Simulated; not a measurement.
All-electron atom: Ca in [Ar] 4s2 (the NIST ground configuration).

All-electron calculation, non-relativistic Kohn-Sham, exchange-only LDA, spin-polarised, spherical densities, point nucleus. Program: a radial shooting solver on a logarithmic mesh with Libxc functionals.

Energy parts (eV):
total: -18344.831
kinetic: 18344.831
electron-nucleus: -43549.279
Hartree: 7744.611
exchange: -884.995

Orbitals (lengths in bohr, moments of r in powers of bohr; <r^-3> diverges for s and p1/2; r(max) is where P^2 peaks; r(90%) holds 90 % of the orbital's charge):
orbital  occ.  eigenvalue (eV)  r(90%)  <r^-3>   r(max)
1s          2        -3914.319   0.138       -  0.05093
2s          2        -407.6575   0.573       -   0.3030
2p          6        -332.4766   0.543   182.7   0.2474
3s          2         -45.0579    1.75       -   0.9993
3p          6         -26.7050    1.98   19.34    1.049
4s          2          -3.0302    6.23       -    3.388

The highest occupied level is 4s at -3.030 eV. Summed over all electrons, <r^2> = 55.01 bohr^2, which gives a Langevin (diamagnetic) susceptibility term of -43.6 x 10^-6 cm^3/mol. The electron density at the nucleus is 5293 e/bohr^3.

Time and hardware: the calculation behind this took 0.2 s on one thread (processor not recorded).
